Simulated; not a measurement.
All-electron atom: Cu III in [Ne] 3s2 3p4 3d9 4p2 (not the ground configuration).

All-electron calculation, non-relativistic Kohn-Sham, TPSS, spin-polarised, spherical densities, point nucleus; open shells are filled with parallel spins first; meta-GGA in the generalised Kohn-Sham scheme. Program: a radial shooting solver on a logarithmic mesh with Libxc functionals.

Energy parts (eV):
part                       energy
total                  -44438.244
kinetic                 44408.615
electron-nucleus      -105197.577
Hartree                 18130.261
exchange-correlation    -1779.542

Orbitals (lengths in bohr, moments of r in powers of bohr; r(max) is where P^2 peaks; r(90%) holds 90 % of the orbital's charge):
orbital  occ.  eigenvalue (eV)     <r^2>  r(90%)   r(max)
1s up       1        -8819.616  0.003745  0.0941  0.03488
1s down     1        -8818.277  0.003745  0.0941  0.03488
2s up       1        -1094.449   0.06693   0.368   0.1993
2s down     1        -1093.187   0.06683   0.368   0.1994
2p up       3        -965.1827   0.05279   0.339   0.1592
2p down     3        -963.3651   0.05274   0.339   0.1593
3s up       1        -160.9646    0.5736    1.05   0.6162
3s down     1        -155.5934    0.5801    1.06   0.6179
3p up       3        -119.9355    0.6202    1.11   0.6152
3p down     1        -114.7790    0.6296    1.12   0.6176
3d up       5         -50.4633    0.8154    1.34   0.5759
3d down     4         -46.0341    0.8420    1.37   0.5788
4p up       2         -21.2411     6.498    3.52    2.089
4p down     0         -18.4961     6.788    3.60    2.142

The highest occupied level is 4p up at -21.241 eV. The spin density at the nucleus is 1.030 e/bohr^3 (1s -0.701, 2s 0.176, 3s 1.556), a Fermi contact field of 54 T.

Time and hardware: the calculation behind this took 0.16 s of wall time on one thread (processor not recorded).
